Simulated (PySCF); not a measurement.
Where the electron goes

Compound: C2H9FOSi2.
SMILES with atom numbers: `[CH3:1][O:2][C@@H:3]([F:4])[SiH2:5][SiH3:6]` (hydrogens: H7, H8, H9 on C1; H10 on C3; H11, H12 on Si5; H13, H14, H15 on Si6)

Geometry (GFN2-xTB, Å), atoms numbered from 1 in this order:
```
atom  x, y, z in Å
C1    -2.3282    0.5460    0.4122
O2    -1.0335   -0.0115    0.2814
C3    -0.4886    0.0451   -0.9811
F4    -0.2546    1.3786   -1.3326
Si5    1.1830   -0.8971   -0.8278
Si6    2.1685   -0.0864    1.0996
H7    -3.0333    0.0436   -0.2595
H8    -2.6278    0.3915    1.4463
H9    -2.3153    1.6158    0.1861
H10   -1.1906   -0.3145   -1.7502
H11    0.7858   -2.3120   -0.8319
H12    1.8663   -0.6658   -2.1079
H13    2.3431    1.3687    1.0808
H14    3.5083   -0.6688    1.2553
H15    1.4126   -0.4252    2.3073
```

The calculation used PySCF, TDDFT wB97X-D/def2-SVPD, vertical, gas phase, core orbitals frozen in the response.

Kohn–Sham orbitals with the atoms that hold most of them (Löwdin shares over 4%, at most four atoms; ? is withheld):

```json
{"orbital": "HOMO-3", "ε (eV)": "-11.45", "atoms": "Si6 23%, Si5 21%, H13 13%, H15 13%"}
{"orbital": "HOMO-2", "ε (eV)": "-10.80", "atoms": "Si5 25%, Si6 16%, O2 16%, H12 9%"}
{"orbital": "HOMO-1", "ε (eV)": "-10.48", "atoms": "?"}
{"orbital": "HOMO", "ε (eV)": "?", "atoms": "?"}
{"orbital": "LUMO", "ε (eV)": "1.62", "atoms": "Si5 31%, Si6 24%, H11 10%, H13 8%"}
{"orbital": "LUMO+1", "ε (eV)": "1.93", "atoms": "Si6 34%, Si5 25%, H15 12%, H12 8%"}
{"orbital": "LUMO+2", "ε (eV)": "2.14", "atoms": "Si6 33%, Si5 17%, H14 9%, H13 7%"}
```

Task: Which atoms hold the HOMO-1, and with what shares?

Result: O2 (bonded to 2 C) 48%; C1 (bonded to O and 3 H) 11%; Si5 (bonded to C, Si and 2 H) 8%; Si6 (bonded to Si and 3 H) 7%. By element: oxygen 48%, silicon 15%, carbon 11% or more.

Task: Which atoms hold the HOMO, and with what shares?

Result: C3 (bonded to F, O, Si and H) 24%; Si5 (bonded to C, Si and 2 H) 20%; F4 (bonded to C) 13%; Si6 (bonded to Si and 3 H) 12%. By element: silicon 33%, carbon 24% or more, fluorine 13%.

Task: What is the HOMO energy, and the HOMO–LUMO gap?

Result: ε(HOMO) = -10.08 eV; the gap is 11.70 eV (0.4299 hartree).

Task: How does S1 compare with the orbital gap of 11.70 eV?

Result: S1 is at 7.36 eV (f = 0.046), 4.34 eV below the gap, made of HOMO→LUMO (60%), HOMO→LUMO+1 (26%). Without the coupling terms of the response equations the lowest excitation would equal the gap.

Next come S2 at 7.55 eV (f 0.024), HOMO→LUMO+1 (45%), HOMO→LUMO+2 (20%), HOMO→LUMO (20%); S3 at 7.74 eV (f 0.056), HOMO-2→LUMO (42%), HOMO-1→LUMO (34%); S4 at 8.05 eV (f 0.059), HOMO→LUMO+2 (30%), HOMO-1→LUMO (16%), HOMO-2→LUMO (10%); S5 at 8.09 eV (f 0.018), HOMO-2→LUMO+1 (29%), HOMO-1→LUMO+2 (13%), HOMO-1→LUMO+1 (8%).

Löwdin shares depend on the basis, the more so with diffuse functions.

One conformer stands for the species.

Run time: the TDDFT wB97X-D/def2-SVPD run behind this (15 atoms in its input) needed 67 s of wall time on one thread of Arm Neoverse N1, with a peak memory of 0.87 GiB. The host was shared, so the time is rough.
